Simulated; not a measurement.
Results of a calculation; reference values are marked as such.
Zr I, configuration [Kr] 4d2 5s2.

Level of theory: Dirac Kohn-Sham, BLYP, spin-unpolarised, spherical densities, finite nucleus; open shells fill j = l - 1/2 first; Fermi nuclear charge, rms radius 4.2694 fm (a radial shooting solver on a logarithmic mesh with Libxc functionals).

Energy parts (Ry):
| part | energy |
|---|---|
| total | -7198.86286 |
| kinetic | 7439.69432 |
| electron-nucleus | -17372.25516 |
| Hartree | 2962.89131 |
| exchange-correlation | -229.19332 |

Orbitals (lengths in bohr, moments of r in powers of bohr; r(max) is where P^2 peaks):
[
 {"orbital": "1s1/2", "occ.": "2", "eigenvalue (Ry)": "-1309.755", "r(max)": "0.02414", "<r>": "0.03706"},
 {"orbital": "2s1/2", "occ.": "2", "eigenvalue (Ry)": "-181.4293", "r(max)": "0.1371", "<r>": "0.1623"},
 {"orbital": "2p1/2", "occ.": "2", "eigenvalue (Ry)": "-166.1039", "r(max)": "0.1069", "<r>": "0.1386"},
 {"orbital": "2p3/2", "occ.": "4", "eigenvalue (Ry)": "-159.7895", "r(max)": "0.1106", "<r>": "0.1430"},
 {"orbital": "3s1/2", "occ.": "2", "eigenvalue (Ry)": "-29.69556", "r(max)": "0.4083", "<r>": "0.4585"},
 {"orbital": "3p1/2", "occ.": "2", "eigenvalue (Ry)": "-23.99167", "r(max)": "0.3962", "<r>": "0.4551"},
 {"orbital": "3p3/2", "occ.": "4", "eigenvalue (Ry)": "-22.98635", "r(max)": "0.4053", "<r>": "0.4656"},
 {"orbital": "3d3/2", "occ.": "4", "eigenvalue (Ry)": "-12.92300", "r(max)": "0.3456", "<r>": "0.4506"},
 {"orbital": "3d5/2", "occ.": "6", "eigenvalue (Ry)": "-12.73936", "r(max)": "0.3483", "<r>": "0.4541"},
 {"orbital": "4s1/2", "occ.": "2", "eigenvalue (Ry)": "-3.98380", "r(max)": "1.077", "<r>": "1.212"},
 {"orbital": "4p1/2", "occ.": "2", "eigenvalue (Ry)": "-2.45313", "r(max)": "1.161", "<r>": "1.348"},
 {"orbital": "4p3/2", "occ.": "4", "eigenvalue (Ry)": "-2.32181", "r(max)": "1.186", "<r>": "1.380"},
 {"orbital": "5s1/2", "occ.": "2", "eigenvalue (Ry)": "-0.31506", "r(max)": "3.127", "<r>": "3.733"},
 {"orbital": "4d3/2", "occ.": "2", "eigenvalue (Ry)": "-0.25484", "r(max)": "1.599", "<r>": "2.294"},
 {"orbital": "4d5/2", "occ.": "0", "eigenvalue (Ry)": "-0.24543", "r(max)": "1.614", "<r>": "2.323"},
 {"orbital": "5p1/2", "occ.": "0", "eigenvalue (Ry)": "-0.10302", "r(max)": "4.124", "<r>": "5.205"},
 {"orbital": "5p3/2", "occ.": "0", "eigenvalue (Ry)": "-0.09604", "r(max)": "4.240", "<r>": "5.354"}
]

The highest occupied level is 4d3/2 at -3.467 eV. The density falls to 0.001 e/bohr^3 at r = 5.08 bohr.

Run time: the calculation behind this took 0.12 s of wall time on one thread (processor not recorded).
